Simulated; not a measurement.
Coulomb parameter of the 4d shell of neutral palladium in the model configuration [Kr] 4d9 5s1, as a second difference U = [E(n + 0.25) + E(n - 0.25) - 2 E(n)] / (0.25)^2 with all orbitals relaxed. "Bare": the charge of the atom changes with n. "Screened": the 5s shell takes up the change at fixed total charge, which measures U(4d,4d) + U(5s,5s) - 2 U(4d,5s). Calculated with a radial shooting solver on a logarithmic mesh with Libxc functionals: Dirac Kohn-Sham, BLYP, spin-unpolarised, spherical densities, finite nucleus; open shells are shared between the two j in proportion to 2j + 1; Fermi nuclear charge, rms radius 4.5318 fm. Estimate both.

Answer. U(bare) = 10.020 eV, U(screened by 5s) = 1.774 eV. The step up makes a negative ion, whose loosely bound charge lowers the bare value.

Time and hardware: 5 timed runs behind this took 0.13 to 0.14 s of wall time each (median 0.14 s), on one thread (processor not recorded).
